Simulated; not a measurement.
C2H10BNSi can be A, `CBNC[SiH3]`, or B, `BCN[SiH2]C`.

Calculated with an electronic-structure code (gas phase, PBE0-D4/def2-TZVP geometries, no zero-point term in ΔE). CCSD(T)/CBS is the MP2 limit (def2-TZVPP, def2-QZVPP) plus CCSD(T) − MP2 in def2-TZVPP, frozen cores. Functionals use def2-TZVPP. B3LYP here is the variant with VWN-RPA as its local correlation; programs differ in this. One conformer a species, not always the lowest.

**Question.** Which is lower in electronic energy at CCSD(T)/CBS, and by how much? (Estimate.)

**Answer.** The calculation gave: A, by 22.3 kcal/mol.

**Question.** Give E(B) − E(A) in kcal/mol with PBE0-D4, r2SCAN-D4, B2PLYP, CCSD/def2-TZVPP, B3LYP, ωB97M-V, HF/def2-TZVPP. (Best estimate.)

**Answer.** The program gave: PBE0-D4 23.4, r2SCAN-D4 23.0, B2PLYP 22.9, CCSD/def2-TZVPP 22.5, B3LYP 23.3, ωB97M-V 22.2, HF/def2-TZVPP 19.5. None reverses the order clearly.

Largest T1 diagnostic: 0.012.

From PBE to PBE0 (25 % exact exchange), in def2-TZVPP and without D4, E(B) − E(A) moves by −1.3 kcal/mol. In def2-TZVPP, CCSD(T) changes the Hartree–Fock value by +3.7 kcal/mol (the triples alone add +0.7 kcal/mol) and MP2 changes it by +3.1 kcal/mol.

Wall times of runs on species here (15 atoms): PBE0-D4/def2-TZVPP single point (2 runs), 2.3 to 3.9 s each; CCSD(T)/def2-TZVPP single point (2 runs), 3.5 to 18 min each. They ran on 4 threads of Arm Neoverse V1 or Intel Xeon 6975P-C. The hosts were shared, and the program was a development build.
